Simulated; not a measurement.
CH$_{3}$AlOS. Total charge 0; spin multiplicity 1. The bonds changed during the relaxation, so this is another structure than the one it started from. All single points use the PBE0-D4/def2-TZVP geometry. It is one conformer, not always the lowest.

```xyz
7

O    -0.901   -0.669    0.106
C    -0.098   -0.688    1.080
S     1.286    0.265    1.046
Al    0.042    0.583   -0.962
H    -0.328   -1.335    1.933
H     0.707   -0.128   -2.206
H    -0.710    1.972   -0.996
```

Problem. What is the dipole moment at r2SCAN/def2-TZVPP? (Estimate.)

Solution. Computed: 1.74 D, with components (-0.04, -0.89, 1.50) D in this frame, pointing from negative to positive charge.

Problem. And with PBE, B3LYP, ωB97M-V? (An estimate is asked.)

Solution. The program gave: PBE 1.64 D, B3LYP 1.76 D, ωB97M-V 1.87 D.

Problem. Give the Mulliken charges with r2SCAN, B3LYP, PBE in def2-TZVPP. (Best estimate.)

Solution. The program gave:
```csv
atom,r2SCAN,B3LYP,PBE
O1,-0.31,-0.29,-0.23
C2,0.28,0.21,0.20
S3,-0.20,-0.20,-0.18
Al4,0.50,0.47,0.38
H5,0.08,0.13,0.10
H6,-0.18,-0.16,-0.14
H7,-0.18,-0.16,-0.14
```

B3LYP here is the variant with VWN-RPA as its local correlation; programs differ in this.

Wall times of runs on this molecule (7 atoms): PBE0-D4/def2-TZVPP single point, 1.4 s; B97M-V/def2-TZVPP single point, 4.3 s; wB97M-V/def2-TZVPP single point, 5 s; PBE0-D4/def2-TZVP relaxation, 14 s; PBE0-D4/def2-TZVP vibrational analysis, 51 s. They ran on 2 threads of Intel Xeon 6975P-C. The hosts were shared with other jobs. The program was a development build.
